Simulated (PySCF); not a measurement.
Geometry (Å), X unknown:
```
atom      x      y      z
  X1  -0.03  -0.02   0.00
  P2   2.17   0.09   0.67
  H3   3.08   1.12   0.29
  H4   3.08  -0.98   0.42
  H5   2.45   0.19   2.06
  P6  -0.69   2.08  -0.68
  H7   0.03   2.76  -1.70
  H8  -0.68   3.17   0.24
  H9  -1.97   2.38  -1.22
 C10  -1.71  -1.34  -0.25
 C11  -0.63  -2.07   0.24
 H12  -2.52  -1.02   0.42
 H13  -1.98  -1.38  -1.31
 H14  -0.04  -2.71  -0.43
 H15  -0.59  -2.35   1.30
```

Total charge 0, multiplicity 1, PBE0-D3(BJ)/def2-SVP geometry.

GIAO shieldings of the other atoms, PBE0, x2c-TZVPall-2c with free s on X and pcSseg-1 elsewhere, two-component X2C with screened spin–orbit coupling, gas phase (PySCF).

```json
{"atoms": "P2/P6", "spin-free (ppm)": "534.0", "with spin–orbit (ppm)": "551.5"}
{"atoms": "C10/C11", "spin-free (ppm)": "126.5", "with spin–orbit (ppm)": "128.7"}
{"atoms": "H3/H4/H5/H7/H8/H9", "spin-free (ppm)": "27.81", "with spin–orbit (ppm)": "28.02"}
{"atoms": "H12/H13/H14/H15", "spin-free (ppm)": "28.17", "with spin–orbit (ppm)": "28.19"}
```

The difference holds spin–orbit coupling and the nuclei's own spin-dependent field terms, which count from fluorine on.

**Question.** What is X, and roughly what is its own shielding with spin–orbit coupling?

**Answer.** X is palladium (Pd); σ = 1933 ppm at X1. The compound is `[PH3]->[Pd]1(<-[PH3])<-[CH2]=[CH2]->1`, C2H10P2Pd.

Timing: of two timed runs behind this (inputs of 15 atoms), the shorter took 79 s of wall time and the longer 5 min, on one thread of Arm Neoverse V2. The hosts were shared, so the times are rough.
